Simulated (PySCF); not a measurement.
Electron correlation in Ca⁻ (calcium, charge -1)

[Ar] 3d1 4s2, 2D determinant. Computed with PySCF 2.14 in aug-cc-pwCVTZ-X2C (9s8p6d3f, 84 functions), with scalar relativity by spin-free X2C-1e. Frozen: [Ar]; 3 electrons correlated.

```
  level  correlation energy (mhartree)
   CCSD                         -35.84
    (T)                          -1.97
CCSD(T)                         -37.81
```

Diagnostics: T1 = 0.092, D1 = 0.2230, largest double amplitude 0.135.

The configuration of this anion was assumed by filling the next shell in order. It is not the known or likely ground configuration (Ca⁻, Sr⁻ and Ba⁻, for instance, bind a p electron), so these values are not the electron affinity of the element. T1 exceeds 0.03, a sign that the reference determinant is poor.

Cost of the coupled-cluster step: roughly 21 core-seconds, for 3 correlated electrons.
